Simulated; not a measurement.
Computed with an electronic-structure code on PBE0-D4/def2-TZVP structures; ΔE is electronic, products minus reactants. CCSD(T)/CBS is the MP2 limit (def2-TZVPP, def2-QZVPP) plus CCSD(T) − MP2 in def2-TZVPP, frozen cores. This one scheme is used for every species. Functionals use def2-TZVPP. B3LYP here is the variant with VWN-RPA as its local correlation; programs differ in this. For Br outer-core shells are correlated without core-valence functions, which leaves a few kJ/mol of doubt a bond. Scalar relativity is left out up to krypton. Each species was taken in one conformer, which may not be the lowest.

Reaction (ligand exchange at the Si–C bond): `[SiH3]C[SiH2]Br` + HCl → `Cl[SiH2]Br` + `C[SiH3]`

`[SiH3]C[SiH2]Br`:

```xyz
11

Si   -0.046    1.178    1.164
C    -0.059    0.457   -0.569
Si    0.085   -1.393   -0.622
Br    0.052   -2.115   -2.731
H     1.220    0.822    1.857
H    -0.163    2.659    1.112
H    -1.184    0.636    1.952
H    -0.988    0.751   -1.069
H     0.769    0.891   -1.140
H     1.365   -1.847   -0.028
H    -1.051   -2.039    0.076
```

HCl:

Z-matrix (Å, degrees):
```
Cl
H 1 1.279
```

`Cl[SiH2]Br`:

Cartesian coordinates in Å:
```
Cl 1.459 -0.569 1.211
Si -0.126 0.051 0.084
Br 0.333 -0.148 -2.065
H -0.381 1.475 0.376
H -1.285 -0.809 0.394
```

`C[SiH3]`:

```xyz
8

C     0.565   -0.801    0.118
Si   -0.505    0.717   -0.106
H     1.623   -0.533    0.122
H     0.398   -1.516   -0.691
H     0.337   -1.299    1.063
H    -0.275    1.690    0.996
H    -1.947    0.349   -0.107
H    -0.196    1.393   -1.395
```

```csv
level,ΔE (kcal/mol),difference from CCSD(T)/CBS
PBE-D4,-19.9,0.0
PBE0-D4,-19.9,0.0
B3LYP-D4,-20.7,-0.8
ωB97M-V,-20.4,-0.5
B2PLYP,-21.4,-1.5
PBE,-20.9,-1.0
r2SCAN,-21.3,-1.4
B3LYP,-22.2,-2.3
SCS-MP2/def2-TZVPP,-20.2,-0.3
CCSD/def2-TZVPP,-19.4,0.5
CCSD(T)/def2-TZVPP,-19.0,0.9
HF/def2-QZVPP,-23.3,-3.4
MP2/def2-QZVPP,-20.3,-0.4
SCS-MP2/def2-QZVPP,-20.7,-0.8
MP2/CBS(def2),-20.7,-0.8
CCSD/CBS(def2),-20.2,-0.3
CCSD(T)/CBS,-19.9,0
```

Largest T1 diagnostic among the species: 0.010.

In def2-TZVPP, CCSD(T) changes the Hartree–Fock value by +4.1 kcal/mol (the triples alone add +0.4 kcal/mol) and MP2 changes it by +3.3 kcal/mol. The D4 term adds +1.5 kcal/mol with B3LYP and +0.9 kcal/mol with PBE0; it sums over pairs of atoms, weighted by their polarisabilities, and B3LYP, whose exchange is more repulsive, gets the larger term.

CCSD(T)/CBS has its own doubt, a few kJ/mol and more with outer-core shells, so smaller differences from it don't rank the levels.

Wall-clock times of runs on species here (2 to 11 atoms): CCSD(T)/def2-QZVPP single point, 0.95 s on 2 threads; PBE0-D4/def2-TZVPP single point (4 runs), 0.2 to 4 s each on 2 to 4 threads; B97M-V/def2-TZVPP single point (3 runs), 0.7 to 4.9 s each on 2 to 4 threads; wB97M-V/def2-TZVPP single point (4 runs), 0.8 to 15 s each on 2 to 4 threads; PBE0-D4/def2-TZVP relaxation (4 runs), 0.65 to 24 s each on 2 to 4 threads; MP2/def2-QZVPP single point (2 runs), 11 to 30 s each on 2 to 4 threads. They ran on Arm Neoverse V1 or Arm Neoverse V2 (where recorded). Some hosts were shared, so the times are rough. The program was a development build.
